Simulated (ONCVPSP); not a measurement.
# Pseudopotential generation for lead: ONCV, LDA (Perdew-Wang 92), fully relativistic.

```json
{
 "Element": "Pb (Z = 82)",
 "Generator": "ONCVPSP 4.0.1",
 "Type": "optimised norm-conserving Vanderbilt (ONCV)",
 "Functional": "LDA (Perdew-Wang 92)",
 "Relativity": "fully relativistic",
 "Frozen core": "[Xe] 4f14 5d10",
 "Valence charge": "4",
 "Reference configuration": "6s2 6p2",
 "Partial waves": "6s: rc 1.75 bohr, ncon 4, nbas 7, qcut 4.2 1/bohr, 2 projectors, debl 2.7 Ha; 6p: rc 2.50 bohr, ncon 4, nbas 7, qcut 3.7 1/bohr, 2 projectors, debl 2.8 Ha",
 "Local potential": "polynomial inside 1.55 bohr (lpopt 5, dvloc0 3 Ha)",
 "Core correction": "Teter function, fcfact 4.5, rcfact 1.35"
}
```

Open shells are filled in proportion to 2j + 1.

All-electron outer shells of the reference configuration (LDA (PZ), scalar-relativistic, ld1.x):

```json
{"shell": "5p", "level (eV)": "-85.96", "outermost node (bohr)": "0.49", "outermost maximum (bohr)": "0.88"}
{"shell": "5d", "level (eV)": "-21.29", "outermost node (bohr)": "0.52", "outermost maximum (bohr)": "1.07"}
{"shell": "6s", "level (eV)": "-12.32", "outermost node (bohr)": "1.01", "outermost maximum (bohr)": "1.95"}
{"shell": "6p", "level (eV)": "-3.71", "outermost node (bohr)": "1.18", "outermost maximum (bohr)": "2.63"}
```

Does the generator finish with these settings?

Yes, a potential is produced and its reference levels are reproduced.

Estimate the cutoffs (Ha) at which the residual kinetic energy of the hardest occupied pseudo-wave falls to 1 and 0.1 mHa per electron.

19 Ha and 39 Ha.

What does a ghost test show?

Ghosts flagged at negative energy: s at -30.4 eV; GHOST(+) flagged for p3/2 at 93.7 eV, p1/2 at 116.2 eV, s at 389.3 eV. A true bound ghost makes a file unfit for plane-wave use.

Which valence shell sets the plane-wave cutoff?

6s: 19 Ha for 1 mHa per electron, against 6 Ha for 6p.

4 of 4 tests not solved or not reliable.

Timing: the ONCVPSP run behind this took 6.7 s (wall time) on one thread (processor not recorded).
